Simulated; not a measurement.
Reactions of `[GeH3][TeH]`.

Gas-phase electronic energies from the program, PBE0-D4/def2-TZVP geometries. CBS: MP2 limit from def2 TZ/QZ plus the TZ coupled-cluster correction, frozen cores. This one scheme is used for every species, atoms too. No spin–orbit coupling; open shells (•) take unrestricted orbitals. Spin–orbit coupling would lower the free atoms: clearly for Ge; strongly for Te. Elements past krypton have def2 core potentials. For Br, Ge, Se, Te outer-core shells are correlated without core-valence functions, so the limit isn't a true one: a few kJ/mol of doubt a bond, and 10 to 20 or more in all where bonds break to atoms. Scalar relativity is left out up to krypton. One conformer a species, not always the lowest.

```tsv
reaction	HF/CBS(def2) (eV)	CCSD(T)/CBS(def2) (eV)
`[GeH3][TeH]` + `CC(O)O` → `CC(O)(O)[TeH]` + GeH₄	1.44	1.13
`[GeH3][TeH]` + `BO` → `B[O][GeH3]` + H₂Te	0.31	0.46
`[GeH3][TeH]` + HBr → `[GeH3][Br]` + H₂Te	-0.30	-0.13
`[GeH3][TeH]` + `[SiH3]N[SiH3]` → `[SiH3][N]([SiH3])[GeH3]` + H₂Te	0.59	0.52
`[GeH3][TeH]` → Ge• + 4 H• + Te•	10.45	15.03
`[GeH3][TeH]` + `N=C[SiH3]` → `N=[C]([SiH3])[GeH3]` + H₂Te	1.00	0.83
`[GeH3][TeH]` + `BS` → `B[S][GeH3]` + H₂Te	0.27	0.26
`[GeH3][TeH]` + `CC[SeH]` → `CC([SeH])[TeH]` + GeH₄	1.30	0.99
`[GeH3][TeH]` + `OCF` → `OC(F)[TeH]` + GeH₄	1.34	1.12
`[GeH3][TeH]` + `OC(F)(F)F` → `FC(F)(F)[O][GeH3]` + H₂Te	0.23	0.34
```

Largest T1 diagnostic: 0.015, for `BS`.

Wall-clock times of runs on species here (2 to 13 atoms): PBE0-D4/def2-TZVP relaxation (21 runs), 1.4 s to 2.7 min each; PBE0-D4/def2-TZVP vibrational analysis (20 runs), 1.5 s to 4.3 min each. They ran on 2 to 4 threads of various AMD EPYC, Arm Neoverse and Intel Xeon processors (where recorded). Some hosts were shared, and the program was a development build.
